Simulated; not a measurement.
Input (RPA@PBE/cc-pVTZ):

Input:
```yaml
crystal:
  periodic: [false, false, false]
  atoms:
    - {symbol: C, position_ang: [1.18568515, -0.00032916, -0.46617828]}
    - {symbol: C, position_ang: [0.18032070, -0.08185939, 0.39341782]}
    - {symbol: O, position_ang: [-1.18095614, 0.08485778, -0.01543692]}
    - {symbol: H, position_ang: [2.14850649, -0.15859626, 0.05200681]}
    - {symbol: H, position_ang: [0.15785057, -0.27079231, 1.47459053]}
    - {symbol: H, position_ang: [-1.05474301, 0.24365758, -0.96653919]}
basis:
  gaussian:
    orbitals: cc-pVTZ
hamiltonian:
  xc: pbe
total_charge: -1
magnetization: {spin_polarized: false}
correlation: {method: rpa, electrons: outside_noble_gas}
```

Output:

```
Functional definition: PBE
integrals: 0.10 GiB planned
770 factors; integrals over basis functions are off by at most 1.3e-3 eV
mean field: 0.45 GiB planned
mean field evaluation 1: about -4157.2197 eV, gradient 5.2e1 eV
mean field evaluation 2: about -4157.2164 eV, gradient 5.2e1 eV
mean field evaluation 4: about -4162.9708 eV, gradient 2.3e1 eV
mean field evaluation 8: about -4164.2277 eV, gradient 4.6e-1 eV
mean field evaluation 16: about -4164.2276 eV, gradient 2.1e-4 eV
mean field -4164.22757683 eV, -153.0325408335 hartree, gradient 3.4e-6 eV, S^2 0.000000; 0 other end points of the search recorded, 0 dependent functions left out
3 core orbitals not correlated
reference -4143.00605326 eV, -152.2526642268 hartree; 9, 9 occupied and 120, 120 virtual orbitals, 770 factors
Total energy: -4168.12714748 eV, -153.1758474118 hartree
```

It need not be the lowest isomer of its formula. Whether it binds its extra electron was not tested at this geometry.
